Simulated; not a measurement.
A set of 12 reactions (ligand exchange), with CCSD(T)/CBS values in kJ/mol:

```json
{"reaction": "`[OH][Ti]([OH])([Cl])[Cl]` + NH₃ → `[NH2][Ti]([OH])([OH])[Cl]` + HCl", "ΔE": "80.0"}
{"reaction": "`[SiH3]C([SiH3])S` + `BN[SiH2]Cl` → `BN([SiH3])[SiH2]Cl` + `[SiH3]CS`", "ΔE": "-37.3"}
{"reaction": "`[Cu][Br]` + HI → `[Cu][I]` + HBr", "ΔE": "-22.0"}
{"reaction": "`[OH][Ti]([OH])([Cl])[Cl]` + CH₃SH → `C[S][Ti]([OH])([Cl])[Cl]` + H₂O", "ΔE": "15.7"}
{"reaction": "`CB[CH2][SbH2]` + `NC=O` → `O=C[NH][SbH2]` + `CBC`", "ΔE": "12.5"}
{"reaction": "`N[SiH2]S[SiH2]N` + `[AlH2][SH]` → `N[SiH2][S][AlH2]` + `N[SiH2]S`", "ΔE": "7.1"}
{"reaction": "`[CH3][Mo](=[O])(=[O])[F]` + `CNC` → `C[N](C)[Mo](=[O])(=[O])[F]` + CH₄", "ΔE": "-110.3"}
{"reaction": "`N[Si](F)([SiH3])S` + CH₃OH → `CO[Si](N)(F)[SiH3]` + H₂S", "ΔE": "-47.6"}
{"reaction": "`CN[BH][GeH3]` + HBr → `[GeH3][Br]` + `BNC`", "ΔE": "-81.0"}
{"reaction": "`C[CH](C)[Ga]([OH])[OH]` + HBr → `[OH][Ga]([OH])[Br]` + `CCC`", "ΔE": "-135.5"}
{"reaction": "`OCC[SiH2]O` + `[SH][GeH3]` → `O[SiH2][S][GeH3]` + `CCO`", "ΔE": "-66.4"}
{"reaction": "`CCB(O)S` + HBr → `CCB(O)Br` + H₂S", "ΔE": "-13.4"}
```

Isolated molecules relaxed with PBE0-D4/def2-TZVP; ΔE leaves out vibrations. CCSD(T)/CBS is the MP2 limit (def2-TZVPP, def2-QZVPP) plus CCSD(T) − MP2 in def2-TZVPP, frozen cores. This one scheme is used for every species. Functionals use def2-TZVPP. B3LYP here is the variant with VWN-RPA as its local correlation; programs differ in this. def2 core potentials past Kr. For Br, Ga, Ge, I, Mo, Sb, Ti outer-core shells are correlated without core-valence functions, which leaves a few kJ/mol of doubt a bond. Scalar relativity is left out up to krypton. Each species was taken in one conformer, which may not be the lowest.

**Question.** Give the mean, mean absolute and largest difference (level minus CCSD(T)/CBS, kJ/mol) for: PBE-D4, PBE0-D4, B3LYP-D4, ωB97X-V, ωB97M-V, B2PLYP, HF/def2-TZVPP, SCS-MP2/def2-TZVPP, CCSD(T)/def2-TZVPP, HF/def2-QZVPP, MP2/def2-QZVPP, SCS-MP2/def2-QZVPP, HF/CBS(def2), MP2/CBS(def2). (Best estimate.)

**Answer.** The calculation gave: 
| level | mean | mean absolute | largest |
| --- | --- | --- | --- |
| PBE-D4 | 3.2 | 4.1 | 12.9 |
| PBE0-D4 | 2.1 | 4.0 | 9.6 |
| B3LYP-D4 | -0.5 | 4.1 | 9.6 |
| ωB97X-V | 1.2 | 5.5 | 22.6 |
| ωB97M-V | 1.4 | 4.7 | 16.9 |
| B2PLYP | -1.5 | 4.9 | -12.8 |
| HF/def2-TZVPP | -4.3 | 17.0 | 43.7 |
| SCS-MP2/def2-TZVPP | -2.0 | 4.0 | -10.1 |
| CCSD(T)/def2-TZVPP | 0.5 | 2.5 | 6.1 |
| HF/def2-QZVPP | -4.6 | 17.5 | 43.9 |
| MP2/def2-QZVPP | -2.3 | 4.7 | -13.9 |
| SCS-MP2/def2-QZVPP | -2.5 | 3.5 | -10.4 |
| HF/CBS(def2) | -4.7 | 17.6 | 43.9 |
| MP2/CBS(def2) | -2.4 | 5.2 | -14.4 |

The largest T1 diagnostic in the set is 0.025, for `C[S][Ti]([OH])([Cl])[Cl]` (customary mark 0.02).

CCSD(T)/CBS is a level of theory with its own doubt, and the functionals carry their triple-zeta basis error, so these figures describe this set and don't rank the functionals.

Wall-clock times of runs on species here (2 to 15 atoms): PBE-D4/def2-TZVPP single point (43 runs), 0.2 to 8.5 s each on 2 to 4 threads, plus one NVIDIA H100 GPU for 5 of the runs; B3LYP-D4/def2-TZVPP single point (43 runs), 0.25 to 12 s each on 2 to 4 threads, plus one NVIDIA H100 GPU for 5 of the runs; wB97X-V/def2-TZVPP single point (43 runs), 0.45 to 15 s each on 2 to 4 threads, plus one NVIDIA H100 GPU for 5 of the runs; CCSD(T)/def2-QZVPP single point (10 runs), 0.95 to 87 s each on 2 to 4 threads; MP2/def2-QZVPP single point (30 runs), 3.5 to 31 s each on 2 to 4 threads, plus one NVIDIA H100 GPU for 6 of the runs; PBE0-D4/def2-TZVP vibrational analysis (33 runs), 0.8 s to 3.6 min each on 2 to 4 threads, plus one NVIDIA H100 GPU for 2 of the runs. They ran on various AMD EPYC, Arm Neoverse and Intel Xeon processors (where recorded). Some hosts and some GPUs were shared with other jobs. The program was a development build.
